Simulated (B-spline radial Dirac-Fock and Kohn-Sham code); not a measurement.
# The Ne-like isoelectronic sequence (10 electrons), Z = 78 to 87

Level of theory: Dirac-Fock ΔSCF + Breit + QED; a radial finite-basis atomic code. Binding energies in eV, tabulated ground configurations ([He] 2s2 2p6 throughout). The model has no electron correlation.

| ion | 1s | 2s | 2p1/2 | outermost level | NIST ionisation energy |
| --- | --- | --- | --- | --- | --- |
| Pt⁶⁸⁺ | 84773.5 | 19833.6 | 19312.4 | 17539.0 (2p3/2) | 17540 ± 50 |
| Au⁶⁹⁺ | 87261.5 | 20455.8 | 19923.9 | 18041.5 (2p3/2) | 18040 ± 50 |
| Hg⁷⁰⁺ | 89796.9 | 21091.1 | 20548.4 | 18551.5 (2p3/2) | 18550 ± 60 |
| Tl⁷¹⁺ | 92381.0 | 21739.9 | 21186.1 | 19068.9 (2p3/2) | 19070 ± 60 |
| Pb⁷²⁺ | ? | ? | ? | ? | ? |
| Bi⁷³⁺ | 97697.9 | 23079.0 | 22502.7 | 20126.2 (2p3/2) | 20130 ± 90 |
| Po⁷⁴⁺ | 100432.3 | 23769.8 | 23182.0 | 20666.1 (2p3/2) | 20670 ± 90 |
| At⁷⁵⁺ | 103220.5 | 24475.5 | 23875.9 | 21213.5 (2p3/2) | 21210 ± 100 |
| Rn⁷⁶⁺ | 106057.4 | 25195.5 | 24584.6 | 21768.5 (2p3/2) | 21770 ± 110 |
| Fr⁷⁷⁺ | 108952.4 | 25931.4 | 25308.6 | 22331.0 (2p3/2) | 22330 ± 120 |

**Question.** Fill in the row of Pb⁷²⁺.

**Answer.** 1s 95014.2, 2s 22402.4, 2p1/2 21837.5, outermost 19593.8 (2p3/2), NIST 19590 ± 70 eV.

NIST's values are for the lowest levels; a dash marks a value that is missing or belongs to another shell. Their kind here: theoretical. 

Values without a named source are computed, but for edge energies of neutral atoms, which are taken from tables.
